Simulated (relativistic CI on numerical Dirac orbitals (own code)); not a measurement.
**Line list: Electric-dipole lines, Fm⁴⁰⁺**

Method of calculation: Dirac-Coulomb-Breit CI, separate exchange-only KLI orbitals for each configuration, model QED, unscaled Slater integrals (own radial code, finite nucleus).

CI space (outside the closed core [Ar] 3d10 4s2): 4p6.4d10.4f14, 4p6.4d10.4f13.5s, 4p6.4d10.4f12.5s2, 4p6.4d10.4f13.5p, 4p6.4d10.4f12.5s.5p, 4p6.4d10.4f13.5d, 4p6.4d10.4f12.5p2, 4p6.4d10.4f12.5s.5d, 4p6.4d9.4f14.5s, 4p6.4d9.4f13.5s2, 4p6.4d10.4f12.5p.5d, 4p6.4d10.4f13.5f, 4p6.4d9.4f13.5s.5p, 4p6.4d9.4f14.5p, 4p6.4d10.4f13.6s, 4p6.4d10.4f12.5d2, 4p6.4d10.4f13.5g, 4p6.4d9.4f13.5p2, 4p6.4d9.4f13.5s.5d, 4p6.4d10.4f13.6p, 4p6.4d8.4f14.5s2, 4p6.4d9.4f14.5d, 4p5.4d10.4f13.5s2, 4p6.4d10.4f13.6d, 4p6.4d9.4f13.5p.5d, 4p5.4d10.4f14.5s, 4p6.4d8.4f14.5s.5p, 4p6.4d10.4f13.6f, 4p5.4d10.4f13.5s.5p, 4p6.4d10.4f13.7s, 4p6.4d9.4f14.5f, 4p6.4d9.4f13.5d2, 4p6.4d10.4f13.7p, 4p6.4d8.4f14.5p2, 4p6.4d8.4f14.5s.5d, 4p5.4d10.4f13.5p2. Levels of other configurations are missing.

| λ vac (nm) | Lower | Upper | A (s⁻¹) | log gf | S velocity/length |
| --- | --- | --- | --- | --- | --- |
| 2.6075 | 4p6.4d10.4f13.5s 3F°_3 [5] | 4p6.4d9.4f14.5s 3D_2 [131] | 5.33e+12 | 0.43 | 0.92 |
| 2.6083 | 4p6.4d10.4f13.5s 3F°_2 [4] | 4p6.4d9.4f14.5s 3D_1 [130] | 5.75e+12 | 0.25 | 0.93 |
| 2.6091 | 4p6.4d10.4f13.5p 3G_3 [8] | 4p6.4d9.4f14.5p 3F°_2 [250] | 5.42e+12 | 0.44 | 0.92 |
| 2.9148 | 4p6.4d10.4f13.5s 1F°_3 [3] | 4p6.4d9.4f14.5s 1D_2 [100] | 4.01e+12 | 0.41 | 0.92 |
| 2.9185 | 4p6.4d10.4f13.5p 3G_4 [7] | 4p6.4d9.4f14.5p 3F°_3 [166] | 3.86e+12 | 0.54 | 0.91 |
| 2.9188 | 4p6.4d10.4f13.5p 3G_5 [10] | 4p6.4d9.4f14.5p 3F°_4 [369] | 2.62e+12 | 0.48 | 0.91 |
| 2.9193 | 4p6.4d10.4f13.5p 3D_3 [6] | 4p6.4d9.4f14.5p 3P°_2 [163] | 4.15e+12 | 0.42 | 0.92 |
| 2.9195 | 4p6.4d10.4f13.5s 3F°_4 [2] | 4p6.4d9.4f14.5s 3D_3 [99] | 3.88e+12 | 0.54 | 0.92 |
| 2.9790 | 4p6.4d10.4f13.5p 3G_5 [10] | 4p6.4d10.4f13.6s 3F°_4 [349] | 3.24e+12 | 0.59 | 0.97 |
| 4.6044 | 4p6.4d10.4f12.5s.5p 5I°_6 [54] | 4p6.4d10.4f12.5s.5d 5K_7 [361] | 2.07e+12 | 0.99 | 1.08 |
| 4.6092 | 4p6.4d10.4f12.5s.5p 3I°_7 [35] | 4p6.4d10.4f12.5s.5d 3K_8 [327] | 2.14e+12 | 1.06 | 1.09 |
| 4.6241 | 4p6.4d10.4f13.5p 3G_3 [8] | 4p6.4d10.4f13.5d 3G°_3 [59] | 9.88e+11 | 0.35 | 0.96 |
| 4.6300 | 4p6.4d10.4f13.5p 3D_3 [6] | 4p6.4d10.4f13.5d 3G°_4 [39] | 7.57e+11 | 0.34 | 1.02 |
| 4.6426 | 4p6.4d10.4f13.5p 3G_4 [7] | 4p6.4d10.4f13.5d 3G°_4 [39] | 1.09e+12 | 0.50 | 0.97 |
| 4.6500 | 4p6.4d10.4f13.5p 3D_3 [6] | 4p6.4d10.4f13.5d 3F°_3 [36] | 1.39e+12 | 0.50 | 0.97 |
| 4.6860 | 4p6.4d10.4f13.5p 3G_3 [8] | 4p6.4d10.4f13.5d 3H°_4 [52] | 1.81e+12 | 0.73 | 1.02 |
| 4.6920 | 4p6.4d10.4f13.5p 3G_4 [7] | 4p6.4d10.4f13.5d 3H°_5 [34] | 1.81e+12 | 0.82 | 1.03 |
| 4.7238 | 4p6.4d10.4f13.5p 3D_3 [6] | 4p6.4d10.4f13.5d 3P°_2 [33] | 1.65e+12 | 0.44 | 0.93 |
| 5.4460 | 4p6.4d10.4f12.5s2 1I_6 [26] | 4p6.4d10.4f12.5s.5p 1I°_6 [194] | 1.55e+12 | 0.95 | 0.99 |
| 5.4830 | 4p6.4d10.4f12.5s2 3H_6 [18] | 4p6.4d10.4f12.5s.5p 3H°_6 [133] | 1.46e+12 | 0.93 | 1.00 |
| 5.4839 | 4p6.4d10.4f12.5s2 3H_5 [21] | 4p6.4d10.4f12.5s.5p 3H°_5 [173] | 1.04e+12 | 0.71 | 0.99 |
| 5.4942 | 4p6.4d10.4f12.5s2 3H_4 [28] | 4p6.4d10.4f12.5s.5p 3H°_4 [203] | 1.42e+12 | 0.76 | 0.99 |
| 5.5073 | 4p6.4d10.4f12.5s2 3F_4 [19] | 4p6.4d10.4f12.5s.5p 3G°_5 [135] | 1.18e+12 | 0.77 | 1.07 |
| 5.5147 | 4p6.4d10.4f12.5s2 1G_4 [23] | 4p6.4d10.4f12.5s.5p 3F°_4 [177] | 1.10e+12 | 0.65 | 0.99 |
| 5.5229 | 4p6.4d10.4f12.5s2 3F_4 [19] | 4p6.4d10.4f12.5s.5p 3F°_4 [134] | 1.26e+12 | 0.71 | 0.99 |
| 5.5273 | 4p6.4d10.4f12.5s2 3H_4 [28] | 4p6.4d10.4f12.5s.5p 3I°_5 [202] | 1.42e+12 | 0.86 | 1.08 |
| 5.5292 | 4p6.4d10.4f12.5s2 1G_4 [23] | 4p6.4d10.4f12.5s.5p 3G°_5 [176] | 1.02e+12 | 0.71 | 1.07 |
| 5.5337 | 4p6.4d10.4f12.5s2 3F_4 [19] | 4p6.4d10.4f12.5s.5p 3D°_3 [132] | 1.24e+12 | 0.60 | 0.94 |
| 5.5388 | 4p6.4d10.4f12.5s2 3H_5 [21] | 4p6.4d10.4f12.5s.5p 3I°_6 [167] | 1.41e+12 | 0.93 | 1.09 |
| 5.5435 | 4p6.4d10.4f12.5s2 1I_6 [26] | 4p6.4d10.4f12.5s.5p 1K°_7 [189] | 1.36e+12 | 0.97 | 1.10 |
| 5.5471 | 4p6.4d10.4f12.5s2 3H_6 [18] | 4p6.4d10.4f12.5s.5p 3I°_7 [129] | 1.40e+12 | 0.98 | 1.09 |
| 5.5599 | 4p6.4d10.4f12.5s2 3H_6 [18] | 4p6.4d10.4f12.5s.5p 3G°_5 [128] | 1.04e+12 | 0.72 | 0.92 |
| 5.5619 | 4p6.4d10.4f12.5s2 3H_5 [21] | 4p6.4d10.4f12.5s.5p 3G°_4 [165] | 1.11e+12 | 0.66 | 0.92 |
| 5.5874 | 4p6.4d10.4f13.5s 3F°_4 [2] | 4p6.4d10.4f13.5p 3F_4 [13] | 6.15e+11 | 0.41 | 0.97 |
| 5.6129 | 4p6.4d10.4f13.5s 1F°_3 [3] | 4p6.4d10.4f13.5p 3F_4 [13] | 4.12e+11 | 0.24 | 1.02 |
| 5.6159 | 4p6.4d10.4f13.5s 3F°_3 [5] | 4p6.4d10.4f13.5p 3F_3 [17] | 5.79e+11 | 0.28 | 0.96 |
| 5.6303 | 4p6.4d10.4f13.5s 3F°_2 [4] | 4p6.4d10.4f13.5p 3F_2 [16] | 7.88e+11 | 0.27 | 0.96 |
| 5.6585 | 4p6.4d10.4f13.5s 1F°_3 [3] | 4p6.4d10.4f13.5p 1F_3 [12] | 7.65e+11 | 0.41 | 0.97 |
| 5.6844 | 4p6.4d10.4f13.5s 3F°_4 [2] | 4p6.4d10.4f13.5p 3G_5 [10] | 9.86e+11 | 0.72 | 1.04 |
| 5.6848 | 4p6.4d10.4f13.5s 3F°_3 [5] | 4p6.4d10.4f13.5p 3G_4 [15] | 9.84e+11 | 0.63 | 1.03 |
| 5.7023 | 4p6.4d10.4f13.5s 1F°_3 [3] | 4p6.4d10.4f13.5p 1D_2 [11] | 9.27e+11 | 0.35 | 0.93 |
| 6.6896 | 4p6.4d10.4f13.5d 3H°_5 [34] | 4p6.4d10.4f13.5f 3I_6 [205] | 9.14e+11 | 0.90 | 1.03 |
| 7.9057 | 4p6.4d10.4f13.5p 3G_4 [15] | 4p6.4d10.4f13.5d 3H°_5 [90] | 5.32e+11 | 0.74 | 1.03 |
| 7.9075 | 4p6.4d10.4f13.5p 3F_4 [13] | 4p6.4d10.4f13.5d 3G°_5 [72] | 3.77e+11 | 0.59 | 1.01 |
| 7.9132 | 4p6.4d10.4f13.5p 3G_5 [10] | 4p6.4d10.4f13.5d 3H°_6 [63] | 5.13e+11 | 0.80 | 1.04 |

Terms are leading LS components. Brackets give the number of a level in order of energy, since labels repeat. The list gives strong lines, with weight on those to low levels, among the lowest 400 of 5164 levels, so that lines to higher ones, which can be the strongest, are missing. Levels whose partners in the same complex of configurations lie outside the list can be far off, and so can their lines. Rates are taken at the computed energies, electric ones in the length gauge. A velocity-to-length ratio far from 1 marks an uncertain rate.

At this charge energies of transitions that change n are usually good to better than 1 %, and those within a shell (Δn = 0) to a few per cent.

LS names give the leading component of a level, which can be under half, so a name can repeat, a term be missing and a line seem to break the LS rules.

Time and hardware: the run behind this needed 7 s (wall time) on one thread (processor not recorded).
